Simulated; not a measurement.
The numbers below are computed, except where a source is named.
Question: Coherent X-ray form factor from a spherical all-electron density. Code: a radial shooting solver on a logarithmic mesh with Libxc functionals. Model: scalar-relativistic Kohn-Sham, r2SCAN, spin-polarised, spherical densities, finite nucleus; meta-GGA in the generalised Kohn-Sham scheme; Fermi nuclear charge, rms radius of each element as measured or else 0.836 A^(1/3) + 0.57 fm.

| sin(theta)/lambda (1/angstrom) | f0 (electrons) |
|---|---|
| 0.05 | 71.857 |
| 0.1 | 71.430 |
| 0.15 | 70.729 |
| 0.2 | 69.770 |
| 0.25 | 68.575 |
| 0.3 | 67.167 |
| 0.4 | 63.835 |
| 0.5 | 60.024 |
| 0.6 | 55.982 |
| 0.8 | 48.024 |
| 1 | 41.060 |
| 1.25 | 34.137 |
| 1.5 | 28.804 |
| 2 | 21.130 |

The species is in the configuration that NIST lists as its ground one. Which atom or ion scatters so?

Answer: The lawrencium ion Lr31+, [Xe] 4f14 5d4. Extrapolating in s^2 from the first two rows gives f0(0) = 72.0, near the electron count 72; among species with that count, the fall with angle is slower the higher Z, and the table is that of Z = 103; from so few rows the species is fixed only to a neighbour or two.

Cost: the calculation behind this needed 0.34 s of wall time on one thread (processor not recorded).
